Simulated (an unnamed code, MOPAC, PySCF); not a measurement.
Dimer: ammonia borane (SMILES [BH3-][NH3+]) (first 8 atoms) with C2H4 (SMILES C=C); geometry from B3LYP-D3(BJ)/def2-TZVP.
(charge 0, multiplicity 1):
```xyz
14

B     -0.929     0.290     0.298
N      0.632    -0.167     0.570
H     -1.044     1.366     0.839
H     -1.607    -0.574     0.808
H     -1.049     0.344    -0.903
H      1.284     0.504     0.174
H      0.826    -1.072     0.153
H      0.812    -0.233     1.572
C      0.286     0.606     3.881
C     -0.108    -0.662     3.866
H      1.117     0.937     4.493
H     -0.222     1.357     3.287
H     -0.949    -0.980     3.260
H      0.384    -1.418     4.466
```

Monomers are frozen at their geometry in the pair; levels with a basis set take the counterpoise correction. Rows marked so take none.

Frozen-core correlation. CBS: X⁻³ extrapolation of the correlation energy, Hartree–Fock from the larger set. Rows in 3-21G, 6-311+G**, 6-31G*, STO-3G carry no dispersion term and start afresh at each structure (6-31G* with six Cartesian d functions). The state reached by PM3, PM6, PM7 isn't checked; PM7 holds dispersion and hydrogen-bond terms.

Programs: the unnamed code with Gaussian orbitals; MOPAC for PM3, PM6, PM7 (differences of heats of formation); PySCF for 3-21G rows, 6-311+G** rows, 6-31G* rows, STO-3G rows, the dispersion terms. Values without a source in brackets are computed.

Other levels give for the interaction energy: PBE/def2-TZVPPD -3.43; B3LYP/def2-TZVPPD -2.23; B3LYP-D3(BJ)/def2-TZVPPD -4.79; wB97M-V/def2-TZVPPD -4.51; MP2/CBS(aug-cc-pVDZ, aug-cc-pVTZ) + ΔCCSD(T)/aug-cc-pVDZ -4.42 kcal/mol.

Common cheap choices:

| level | interaction energy (kcal/mol) | less -4.42 (MP2/CBS(aug-cc-pVDZ, aug-cc-pVTZ) + ΔCCSD(T)/aug-cc-pVDZ) |
|---|---|---|
| PM3 | -1.56 | 2.86 |
| PM6 | -1.90 | 2.52 |
| PM7 | -2.91 | 1.51 |
| HF/STO-3G (no counterpoise) | -1.34 | 3.08 |
| B3LYP/3-21G (no counterpoise) | -4.97 | -0.55 |
| B3LYP/6-31G* | -2.81 | 1.61 |
| B3LYP/6-31G* (no counterpoise) | -4.09 | 0.33 |
| B3LYP/6-311+G** (no counterpoise) | -2.31 | 2.11 |
